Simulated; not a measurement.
PBE against PBE0 for Ge3H6, multiplicity 1. Each level is taken at its own relaxed geometries (where no basis is named, def2-TZVP; DFT functionals carry a dispersion term only where D3 is named).

The structure compared is the lowest at PBE0 among those that both levels reach and that pass the checks made (modes over 15 cm⁻¹, clear bonding, no singlet with degenerate open orbitals and, where defined, T1 under 0.022 for singlets or 0.03 for open shells and <S²> within 0.1 of the pure value). Its geometry at PBE0:

```xyz
9

Ge    -1.1039    -0.8641    -0.1025
Ge     1.3042    -0.5241     0.0097
Ge    -0.2003     1.3882     0.0928
H     -1.8164    -1.4772     1.1084
H     -1.7238    -1.2938    -1.4370
H      2.1376    -0.7487    -1.2572
H      2.0449    -0.9321     1.2883
H     -0.3675     2.1341     1.4215
H     -0.2748     2.3176    -1.1240
```
Charge 0, spin multiplicity 1.

| quantity | PBE | PBE0 | PBE − PBE0 |
|---|---|---|---|
| [GeH2]=[GeH][GeH3] (C1) above [GeH2]1[GeH2][GeH2]1 (D3h) (kcal/mol) | 5.6 | 8.4 | -2.8 |
| [GeH3][Ge][GeH3] (C2) above [GeH2]1[GeH2][GeH2]1 (D3h) (kcal/mol) | 9.1 | 10.7 | -1.6 |
| mean Ge–Ge bond (Å) | 2.453 | 2.435 | +0.019 |
| mean Ge–H bond (Å) | 1.545 | 1.533 | +0.012 |
| highest mode (cm⁻¹) | 2100 | 2177 | -77 |
| harmonic zero-point energy (kcal/mol) | 27.61 | 28.84 | -1.23 |

Energy differences are electronic, without zero-point terms. The ab initio and DFT runs are restricted. Only some starts were tried; other isomers or loose complexes may lie lower. Modes are matched by rank, not by symmetry. 

PBE0 is itself an approximate functional, so these are differences between two approximations. Differences are taken before rounding.
Bonds are judged by distance (1.2 times the sum of covalent radii, 1.32 for bridging hydrogen, 1.5 where pieces are held stiffly; atoms across a flat four-ring of two O, N, S or halogen bridges, and doubly bridged s-block atoms, are not joined).
